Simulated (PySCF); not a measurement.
PySCF input file for B(H)3(PH3) (BH6P), SMILES B.P (of its parts, which are bonded in the computed structure), neutral, multiplicity 1, CAM-B3LYP/def2-TZVPD. Geometry: B3LYP-D3(BJ)/def2-TZVP. The isomer is the one that the SMILES or the coordinates give; other isomers of the formula were not compared.

```python
import numpy as np
from pyscf import gto, scf, dft, lo
from pyscf.data import radii
from pyscf.prop.polarizability import rks as pol

mol = gto.M(
    atom='''
    B    -0.00000000    0.00000000    1.37900426
    H    -1.01416810    0.58553022    1.66513813
    H     0.00000001   -1.17106046    1.66513813
    H     1.01416810    0.58553023    1.66513813
    P     0.00000000   -0.00000000   -0.55069206
    H    -1.07579707   -0.62111173   -1.21001827
    H     1.07579707   -0.62111172   -1.21001828
    H    -0.00000001    1.24222345   -1.21001828
    ''',
    basis='def2-TZVPD',
    charge=0,
    spin=0,
    symmetry=True,
    max_memory=1600,
    verbose=4,
)
mf = dft.RKS(mol, xc='cam-b3lyp').density_fit(auxbasis='def2-universal-jkfit')
mf.grids.level = 3
mf.conv_tol = 1e-10
mf.max_cycle = 100
mf.kernel()
mf.analyze()

# [left out here: the lines that compute and print the populations, bond orders and multipoles]
```

Program output:

```
PySCF version 2.14.0

[INPUT] verbose = 4
[INPUT] num. atoms = 8
[INPUT] num. electrons = 26
[INPUT] charge = 0
[INPUT] spin (= nelec alpha-beta = 2S) = 0
[INPUT] symmetry True subgroup None
[INPUT] Mole.unit = angstrom
[INPUT] Symbol           X                Y                Z      unit          X                Y                Z       unit  Magmom
[INPUT]  1 B      0.000000000000   0.000000000000   1.379004260000 AA    0.000000000000   0.000000000000   2.605940376009 Bohr   0.0
[INPUT]  2 H     -1.014168100000   0.585530220000   1.665138130000 AA   -1.916499953271   1.106491753456   3.146655025270 Bohr   0.0
[INPUT]  3 H      0.000000010000  -1.171060460000   1.665138130000 AA    0.000000018897  -2.212983544707   3.146655025270 Bohr   0.0
[INPUT]  4 H      1.014168100000   0.585530230000   1.665138130000 AA    1.916499953271   1.106491772354   3.146655025270 Bohr   0.0
[INPUT]  5 P      0.000000000000   0.000000000000  -0.550692060000 AA    0.000000000000   0.000000000000  -1.040657172373 Bohr   0.0
[INPUT]  6 H     -1.075797070000  -0.621111730000  -1.210018270000 AA   -2.032961827910  -1.173731062455  -2.286603136020 Bohr   0.0
[INPUT]  7 H      1.075797070000  -0.621111720000  -1.210018280000 AA    2.032961827910  -1.173731043558  -2.286603154917 Bohr   0.0
[INPUT]  8 H     -0.000000010000   1.242223450000  -1.210018280000 AA   -0.000000018897   2.347462106012  -2.286603154917 Bohr   0.0

nuclear repulsion = 59.3111515086841
point group symmetry = C3v, use subgroup Cs
symmetry origin: [ 1.10660622e-17 -7.26817734e-10 -2.90727094e-09]
symmetry axis x: [-2.40796926e-09  1.00000000e+00  1.02083337e-09]
symmetry axis y: [ 8.03431576e-10 -1.02083337e-09  1.00000000e+00]
symmetry axis z: [ 1.00000000e+00  2.40796927e-09 -8.03431574e-10]
num. orbitals of irrep A' = 86
num. orbitals of irrep A" = 48
number of shells = 58
number of NR pGTOs = 187
number of NR cGTOs = 134
basis = def2-TZVPD
ecp = {}


[settings echo left out]
init E= -369.665056412904
HOMO (A') = -0.369245459973409  LUMO (A') = 0.00445580810935784  gap/eV = 10.16893
cycle= 1 E= -369.748872376114  delta_E= -0.0838  |g|= 0.319  |ddm|= 1.94
HOMO (A") = -0.308491098421177  LUMO (A') = -0.00114219893471557  gap/eV = 8.36339
cycle= 2 E= -369.769951417701  delta_E= -0.0211  |g|= 0.227  |ddm|= 0.514
HOMO (A") = -0.369229850805072  LUMO (A') = 0.0120862108575732  gap/eV = 10.37614
cycle= 3 E= -369.786819424407  delta_E= -0.0169  |g|= 0.0179  |ddm|= 0.208
HOMO (A") = -0.369795225570387  LUMO (A') = 0.0141773790780402  gap/eV = 10.44843
cycle= 4 E= -369.786938042377  delta_E= -0.000119  |g|= 0.00362  |ddm|= 0.03
HOMO (A") = -0.369265229421542  LUMO (A') = 0.0136946376084062  gap/eV = 10.42087
cycle= 5 E= -369.786943880238  delta_E= -5.84e-06  |g|= 0.00111  |ddm|= 0.00652
HOMO (A") = -0.369038095409417  LUMO (A') = 0.0137238373380733  gap/eV = 10.41548
cycle= 6 E= -369.786944321868  delta_E= -4.42e-07  |g|= 0.000354  |ddm|= 0.00158
HOMO (A") = -0.369091924762721  LUMO (A') = 0.0137169070867458  gap/eV = 10.41676
cycle= 7 E= -369.786944354552  delta_E= -3.27e-08  |g|= 4.91e-05  |ddm|= 0.000338
HOMO (A") = -0.369089851535993  LUMO (A') = 0.013713809170131  gap/eV = 10.41662
cycle= 8 E= -369.786944356045  delta_E= -1.49e-09  |g|= 8e-06  |ddm|= 9.43e-05
HOMO (A") = -0.369090230268432  LUMO (A') = 0.0137138622138195  gap/eV = 10.41663
cycle= 9 E= -369.786944356087  delta_E= -4.17e-11  |g|= 1.22e-06  |ddm|= 1.95e-05
HOMO (A") = -0.369090264019156  LUMO (A') = 0.0137139208357677  gap/eV = 10.41663
Extra cycle  E= -369.786944356088  delta_E= -1.02e-12  |g|= 3.77e-07  |ddm|= 3.36e-06
converged SCF energy = -369.786944356088
**** SCF Summaries ****
Total Energy =                        -369.786944356087645
Nuclear Repulsion Energy =              59.311151508684063
One-electron Energy =                 -625.802271449594059
Two-electron Energy =                  196.704175584822337
Two-electron Coulomb Energy =          226.220496023753412
DFT Exchange-Correlation Energy =      -29.516320438931075
HOMO-LUMO gap [eV] =                    10.416632444158761
Wave-function symmetry = A'
occupancy for each irrep:     A'   A"
                              10    3
**** MO energy ****
MO #1 (A' #1), energy= -77.1859769429328 occ= 2
MO #2 (A' #2), energy= -6.75256748256237 occ= 2
MO #3 (A' #3), energy= -6.67480368589989 occ= 2
MO #4 (A" #1), energy= -4.83657723467176 occ= 2
MO #5 (A' #4), energy= -4.83657722091552 occ= 2
MO #6 (A' #5), energy= -4.83268629501066 occ= 2
MO #7 (A' #6), energy= -0.786473597189262 occ= 2
MO #8 (A' #7), energy= -0.579980775124438 occ= 2
MO #9 (A" #2), energy= -0.506931563551206 occ= 2
MO #10 (A' #8), energy= -0.506931514877682 occ= 2
MO #11 (A' #9), energy= -0.380311483634519 occ= 2
MO #12 (A' #10), energy= -0.369090388080753 occ= 2
MO #13 (A" #3), energy= -0.369090264019156 occ= 2
MO #14 (A' #11), energy= 0.0137139208357677 occ= 0
MO #15 (A' #12), energy= 0.0389484372055811 occ= 0
MO #16 (A" #4), energy= 0.049277185148938 occ= 0
[...]
MO #111 (A" #41), energy= 2.49409192380903 occ= 0
MO #112 (A' #71), energy= 2.49409313933153 occ= 0
MO #113 (A' #72), energy= 2.58496832289073 occ= 0
MO #114 (A" #42), energy= 2.59276191955282 occ= 0
MO #115 (A' #73), energy= 2.59276266911872 occ= 0
MO #116 (A' #74), energy= 2.65799427585954 occ= 0
MO #117 (A' #75), energy= 2.72531113526399 occ= 0
MO #118 (A" #43), energy= 2.84634054389477 occ= 0
MO #119 (A' #76), energy= 2.89169512194976 occ= 0
MO #120 (A" #44), energy= 2.89169537271246 occ= 0
MO #121 (A' #77), energy= 2.9344127245548 occ= 0
MO #122 (A' #78), energy= 2.99438980147946 occ= 0
MO #123 (A" #45), energy= 2.99439056193111 occ= 0
MO #124 (A' #79), energy= 3.10585144247419 occ= 0
MO #125 (A' #80), energy= 3.24205040726545 occ= 0
MO #126 (A" #46), energy= 3.24205247111862 occ= 0
MO #127 (A' #81), energy= 3.32740311924374 occ= 0
MO #128 (A" #47), energy= 3.32740421953963 occ= 0
MO #129 (A' #82), energy= 3.55321620697884 occ= 0
MO #130 (A" #48), energy= 7.47308782443308 occ= 0
MO #131 (A' #83), energy= 7.47308842922973 occ= 0
MO #132 (A' #84), energy= 7.77312448957754 occ= 0
MO #133 (A' #85), energy= 14.7500504294877 occ= 0
MO #134 (A' #86), energy= 14.9368084796311 occ= 0
 ** Mulliken pop on meta-lowdin orthogonal AOs  **
 ** Mulliken pop  **
pop of  0 B 1s            1.99969
pop of  0 B 2s            0.87087
pop of  0 B 3s            0.00246
pop of  0 B 4s            0.00027
pop of  0 B 5s            0.00013
pop of  0 B 6s            0.00035
pop of  0 B 2px           1.01005
pop of  0 B 2py           1.01005
pop of  0 B 2pz           0.67784
pop of  0 B 3px           0.00317
pop of  0 B 3py           0.00317
pop of  0 B 3pz           0.00359
pop of  0 B 4px           0.00028
pop of  0 B 4py           0.00028
pop of  0 B 4pz           0.00059
pop of  0 B 3dxy          0.00234
pop of  0 B 3dyz          0.00104
pop of  0 B 3dz^2         0.00319
pop of  0 B 3dxz          0.00104
pop of  0 B 3dx2-y2       0.00234
pop of  0 B 4dxy          0.00010
pop of  0 B 4dyz          0.00083
pop of  0 B 4dz^2         0.00018
pop of  0 B 4dxz          0.00083
pop of  0 B 4dx2-y2       0.00010
pop of  0 B 5dxy          0.00002
pop of  0 B 5dyz          0.00062
pop of  0 B 5dz^2         0.00032
pop of  0 B 5dxz          0.00062
pop of  0 B 5dx2-y2       0.00002
pop of  0 B 4f-3          0.00093
pop of  0 B 4f-2          0.00004
pop of  0 B 4f-1          0.00018
pop of  0 B 4f+0          0.00103
pop of  0 B 4f+1          0.00018
pop of  0 B 4f+2          0.00004
pop of  0 B 4f+3          0.00000
pop of  1 H 1s            0.98513
pop of  1 H 2s            0.00183
pop of  1 H 3s            0.00075
pop of  1 H 2px           0.00046
pop of  1 H 2py           0.00032
pop of  1 H 2pz           0.00078
pop of  1 H 3px           0.00036
pop of  1 H 3py           0.00051
pop of  1 H 3pz           0.00096
pop of  2 H 1s            0.98513
pop of  2 H 2s            0.00183
pop of  2 H 3s            0.00075
pop of  2 H 2px           0.00025
pop of  2 H 2py           0.00053
pop of  2 H 2pz           0.00078
pop of  2 H 3px           0.00059
pop of  2 H 3py           0.00029
pop of  2 H 3pz           0.00096
pop of  3 H 1s            0.98513
pop of  3 H 2s            0.00183
pop of  3 H 3s            0.00075
pop of  3 H 2px           0.00046
pop of  3 H 2py           0.00032
pop of  3 H 2pz           0.00078
pop of  3 H 3px           0.00036
pop of  3 H 3py           0.00051
pop of  3 H 3pz           0.00096
pop of  4 P 1s            1.99996
pop of  4 P 2s            1.99641
pop of  4 P 3s            1.32559
pop of  4 P 4s            0.00446
pop of  4 P 5s            0.00025
pop of  4 P 6s            0.00004
pop of  4 P 2px           1.99980
pop of  4 P 2py           1.99980
pop of  4 P 2pz           1.99984
pop of  4 P 3px           0.94685
pop of  4 P 3py           0.94685
pop of  4 P 3pz           1.16113
pop of  4 P 4px           0.00802
pop of  4 P 4py           0.00802
pop of  4 P 4pz           0.00449
pop of  4 P 5px           0.00094
pop of  4 P 5py           0.00094
pop of  4 P 5pz           0.00056
pop of  4 P 6px           0.00008
pop of  4 P 6py           0.00008
pop of  4 P 6pz           0.00010
pop of  4 P 3dxy          0.00518
pop of  4 P 3dyz          0.01024
pop of  4 P 3dz^2         0.00295
pop of  4 P 3dxz          0.01024
pop of  4 P 3dx2-y2       0.00518
pop of  4 P 4dxy          0.00145
pop of  4 P 4dyz          0.00289
pop of  4 P 4dz^2         0.00033
pop of  4 P 4dxz          0.00289
pop of  4 P 4dx2-y2       0.00145
pop of  4 P 5dxy          0.00009
pop of  4 P 5dyz          0.00001
pop of  4 P 5dz^2         0.00013
pop of  4 P 5dxz          0.00001
pop of  4 P 5dx2-y2       0.00009
pop of  4 P 4f-3          0.00106
pop of  4 P 4f-2          0.00031
pop of  4 P 4f-1          0.00011
pop of  4 P 4f+0          0.00163
pop of  4 P 4f+1          0.00011
pop of  4 P 4f+2          0.00031
pop of  4 P 4f+3          0.00000
pop of  5 H 1s            0.97762
pop of  5 H 2s            0.00580
pop of  5 H 3s            0.00115
pop of  5 H 2px           0.00311
pop of  5 H 2py           0.00116
pop of  5 H 2pz           0.00085
pop of  5 H 3px           0.00068
pop of  5 H 3py           0.00083
pop of  5 H 3pz           0.00115
pop of  6 H 1s            0.97762
pop of  6 H 2s            0.00580
pop of  6 H 3s            0.00115
pop of  6 H 2px           0.00311
pop of  6 H 2py           0.00116
pop of  6 H 2pz           0.00085
pop of  6 H 3px           0.00068
pop of  6 H 3py           0.00083
pop of  6 H 3pz           0.00115
pop of  7 H 1s            0.97762
pop of  7 H 2s            0.00580
pop of  7 H 3s            0.00115
pop of  7 H 2px           0.00018
pop of  7 H 2py           0.00409
pop of  7 H 2pz           0.00085
pop of  7 H 3px           0.00090
pop of  7 H 3py           0.00061
pop of  7 H 3pz           0.00115
 [note: PySCF takes these on meta-Lowdin orbitals]
 ** Mulliken atomic charges  **
charge of    0B =     -0.59880
charge of    1H =      0.00890
charge of    2H =      0.00890
charge of    3H =      0.00890
charge of    4P =      0.54913
charge of    5H =      0.00765
charge of    6H =      0.00765
charge of    7H =      0.00765
Dipole moment(X, Y, Z, Debye):  0.00000,  0.00000, -4.09399
Mulliken charges [-0.0304 -0.0748 -0.0748 -0.0748  0.0196  0.0784  0.0784  0.0784] spin [0. 0. 0. 0. 0. 0. 0. 0.]
lowdin charges [-0.601  -0.0283 -0.0283 -0.0283  0.8461 -0.0534 -0.0534 -0.0534] spin [0. 0. 0. 0. 0. 0. 0. 0.]
meta_lowdin charges [-0.5988  0.0089  0.0089  0.0089  0.5491  0.0077  0.0077  0.0077] spin [0. 0. 0. 0. 0. 0. 0. 0.]
IAO charges [-0.6228  0.0085  0.0085  0.0085  0.6501 -0.0176 -0.0176 -0.0176] spin [0. 0. 0. 0. 0. 0. 0. 0.]
bond order B1-H2: Mayer 0.946, Wiberg (Lowdin) 0.883
bond order B1-H3: Mayer 0.946, Wiberg (Lowdin) 0.883
bond order H2-H3: Mayer 0.006, Wiberg (Lowdin) 0.134
bond order B1-H4: Mayer 0.946, Wiberg (Lowdin) 0.883
bond order H2-H4: Mayer 0.006, Wiberg (Lowdin) 0.134
bond order H3-H4: Mayer 0.006, Wiberg (Lowdin) 0.134
bond order B1-P5: Mayer 0.673, Wiberg (Lowdin) 1.285
bond order H2-P5: Mayer 0.046, Wiberg (Lowdin) 0.207
bond order H3-P5: Mayer 0.046, Wiberg (Lowdin) 0.207
bond order H4-P5: Mayer 0.046, Wiberg (Lowdin) 0.207
bond order B1-H6: Mayer 0.010, Wiberg (Lowdin) 0.140
bond order P5-H6: Mayer 0.962, Wiberg (Lowdin) 0.976
bond order B1-H7: Mayer 0.010, Wiberg (Lowdin) 0.140
bond order P5-H7: Mayer 0.962, Wiberg (Lowdin) 0.976
bond order H6-H7: Mayer -0.001, Wiberg (Lowdin) 0.119
bond order B1-H8: Mayer 0.010, Wiberg (Lowdin) 0.140
bond order P5-H8: Mayer 0.962, Wiberg (Lowdin) 0.976
bond order H6-H8: Mayer -0.001, Wiberg (Lowdin) 0.119
bond order H7-H8: Mayer -0.001, Wiberg (Lowdin) 0.119
dipole / D [ 0.     0.    -4.094] traceless quadrupole (Buckingham) / D A [[ 1.882   0.      0.    ]
 [ 0.      1.882  -0.    ]
 [ 0.     -0.     -3.7641]]
ESP charges [-0.0773 -0.1008 -0.1015 -0.1008  0.3071  0.0255  0.0255  0.0222]
Isotropic polarizability 47.2884307126
Polarizability anisotropy 14.6893934127
```

Self-consistency was reached.

Cost: about 15 core-seconds (a rough figure).
